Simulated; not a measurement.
The first iterations of a band of CH₅ClGeO (9 atoms, charge 0, multiplicity 1).

The calculation used RKS PBE-D4/def2-SVP.

- movable images: 5
- climbing image: yes
- spring: 5.0 eV/Å²
- optimiser: quadratic models (default)
- start path: through a guess of the saddle point
- force threshold: 0.05 eV/Å
- iteration limit: 60
- end points: relaxed

Image 0:

```xyz
9
Properties=species:S:1:pos:R:3
Ge 0.343 0.005 0.061
C 0.916 -0.023 1.917
H 0.030 -0.167 2.565
H 1.629 -0.852 2.084
H 1.403 0.938 2.172
H 1.460 0.191 -1.004
O -0.882 1.308 -0.050
H -1.274 1.350 -0.942
Cl -0.622 -1.904 -0.431
```

Image 6:

```xyz
9
Properties=species:S:1:pos:R:3
Ge -0.107 0.027 -1.370
C 1.405 -0.062 1.768
H 0.686 -0.901 1.724
H 1.867 -0.019 2.773
H 0.878 0.888 1.559
H 2.202 -0.216 1.014
O -0.866 1.464 -0.590
H -1.614 1.216 -0.005
Cl -1.448 -1.551 -0.500
```

| iteration | highest image above the first end (eV) | largest band force component (eV/Å) |
| --- | --- | --- |
| 1 | 5.335 | 5.960 |
| 2 | 3.706 | 3.539 |
| 3 | 2.718 | 2.620 |
| 4 | 2.029 | 1.060 |
| 5 | 2.156 | 0.782 |
| 6 | 1.978 | 1.574 |
| 7 | 1.699 | 0.521 |
| 8 | 1.653 | 0.580 |
| 9 | 1.706 | 2.729 |
| 10 | 1.920 | 2.847 |
| 11 | 2.850 | 2.599 |

**Question.** Does the band converge within its limit, and where does its top end?

**Answer.** The run converged. It ended after 33 iterations with the highest image 2.778 eV above the first end. The profile has 2 maxima (images 1, 3) with wells between them (image 2): this band takes more than one step, which may be the mechanism or a detour left from its start path. Neighbouring images differ by up to 2.8 eV, so the band resolves the path poorly. A vibrational analysis at the climbing image gives one clearly imaginary mode, 1146i cm⁻¹: a first-order saddle point. The orbitals stay closed-shell, which can raise the energy where a bond breaks towards radicals; this wasn't checked here.

The run took 2.9 min on 2 threads of Intel(R) Xeon(R) 6975P-C (Granite Rapids), on a shared host, peak memory 0.17 GiB.
